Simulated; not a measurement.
Reactions of BrFGaHS (`[F][Ga]([SH])[Br]`).

Isolated molecules relaxed with PBE0-D4/def2-TZVP; ΔE leaves out vibrations. CCSD(T)/CBS adds triple-zeta CCSD(T) − MP2 to the extrapolated MP2 energy (def2 sets, frozen cores). This one scheme is used for every species, atoms too. Open shells (•) are unrestricted, without spin–orbit coupling. Spin–orbit coupling would lower the free atoms: a little for F. Elements past krypton have def2 core potentials. For Br, Ga, In, Se, Sn outer-core shells are correlated without core-valence functions, so the limit isn't a true one: a few kJ/mol of doubt a bond, and 10 to 20 or more in all where bonds break to atoms. Scalar relativity is left out up to krypton. Each species was taken in one conformer, which may not be the lowest.

Task: Order these by ΔE at CCSD(T)/CBS, lowest first. (Estimate.)
A. `[F][Ga]([SH])[Br]` + HBr → `[SH][Ga]([Br])[Br]` + H–F
B. `[F][Ga]([SH])[Br]` + `C=C([SeH])CO` → `[F][Ga]([SH])[SeH]` + `C=C(Br)CO`
C. `[F][Ga]([SH])[Br]` → F• + `[SH][Ga][Br]`•
D. `[F][Ga]([SH])[Br]` + NH₃ → `[NH2][Ga]([F])[SH]` + HBr
E. `[F][Ga]([SH])[Br]` + H₂ → `[F][GaH][Br]` + H₂S
F. `[F][Ga]([SH])[Br]` + `[CH3][In]([NH2])[OH]` → `[CH3][Ga]([F])[SH]` + `[NH2][In]([OH])[Br]`
G. `[F][Ga]([SH])[Br]` + `Cl[Si](Cl)(Cl)[SnH3]` → `[F][Ga]([Br])[SnH3]` + `S[Si](Cl)(Cl)Cl`
H. `[F][Ga]([SH])[Br]` + H–F → `[F][Ga]([F])[SH]` + HBr

Result: A (-50.9 kJ/mol), F (-31.3 kJ/mol), G (-13.0 kJ/mol), B (+24.4 kJ/mol), H (+51.5 kJ/mol), E (+66.9 kJ/mol), D (+81.9 kJ/mol), C (+542.7 kJ/mol).

Largest T1 diagnostic: 0.015, for `[CH3][In]([NH2])[OH]`.

Wall times of runs on species here (2 to 11 atoms): PBE0-D4/def2-TZVP relaxation (20 runs), 0.15 to 90 s each on 2 to 4 threads, plus one NVIDIA H100 GPU for 2 of the runs; PBE0-D4/def2-TZVP vibrational analysis (19 runs), 0.15 s to 6.9 min each on 2 to 4 threads, plus one NVIDIA H100 GPU for 2 of the runs. They ran on various AMD EPYC, Arm Neoverse and Intel Xeon processors (where recorded). Some hosts and some GPUs were shared, and the program was a development build.
